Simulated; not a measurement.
Reaction (formal exchange of groups at the Si–O bond): `O[SiH2]O[SiH2]F` + `C=C` → `C=C[SiH2]O[SiH2]F` + H₂O

Program: an electronic-structure code. Geometries: PBE0-D4/def2-TZVP. ΔE: electronic, gas phase. CBS: MP2 limit from def2 TZ/QZ plus the TZ coupled-cluster correction, frozen cores. This one scheme is used for every species. DFT in def2-TZVPP. B3LYP here is the variant with VWN-RPA as its local correlation; programs differ in this. HSE06 is defined as in plane-wave codes. One conformer a species, not always the lowest.

Q: Is it downhill or uphill in electronic energy at CCSD(T)/CBS, and by how much? (Estimate.)

A: The calculation gave: Uphill: ΔE = +24.3 kcal/mol.

Q: What do these levels give: BLYP-D4, r2SCAN0-D4, ωB97M-V, B3LYP, HSE06, RPA@PBE/def2-TZVPP, MP2/def2-SVP, CCSD/def2-SVP, CCSD(T)/def2-SVP, HF/def2-TZVPP, SCS-MP2/def2-TZVPP, SCS-MP2/def2-QZVPP? (Estimate.)

A: the program gave: BLYP-D4 24.0, r2SCAN0-D4 25.0, ωB97M-V 25.0, B3LYP 26.6, HSE06 24.0, RPA@PBE/def2-TZVPP 24.5, MP2/def2-SVP 24.2, CCSD/def2-SVP 24.4, CCSD(T)/def2-SVP 23.9, HF/def2-TZVPP 29.2, SCS-MP2/def2-TZVPP 25.8, SCS-MP2/def2-QZVPP 25.5 kcal/mol.

Q: What do rigid-rotor, harmonic-oscillator terms from PBE0-D4/def2-TZVP frequencies (298.15 K, 1 bar) make of the CCSD(T)/CBS value? (Estimate.)

A: The calculation gave: ΔZPE = -0.9 kcal/mol, ΔH = +24.0 kcal/mol, ΔS = 0 J/(mol·K), ΔG = +24.1 kcal/mol. Modes under 50 cm⁻¹ make the entropy rough.

Largest T1 diagnostic among the species: 0.012.

Leaving LDA and LC-ωPBE aside and taking each functional with its dispersion term where it has one, the values, not all of them listed here, spread over 5.0 kcal/mol, from revPBE-D4 to B2PLYP. From BLYP to BHLYP (50 % exact exchange), in def2-TZVPP and without D4, ΔE moves by +1.3 kcal/mol. In def2-TZVPP, CCSD(T) changes the Hartree–Fock value by −4.4 kcal/mol (the triples alone add −0.6 kcal/mol) and MP2 changes it by −4.3 kcal/mol.

Wall times of runs on species here (3 to 13 atoms): BLYP-D4/def2-TZVPP single point (4 runs), 0.2 to 2.3 s each on 2 to 4 threads, plus one NVIDIA H100 GPU for one of the runs; PBE0-D4/def2-TZVP vibrational analysis (4 runs), 0.8 s to 2 min each on 2 to 4 threads, plus one NVIDIA H100 GPU for one of the runs. They ran on AMD EPYC 7R13 or Arm Neoverse V1 (where recorded). Some hosts and some GPUs were shared, so the times are rough. The program was a development build.
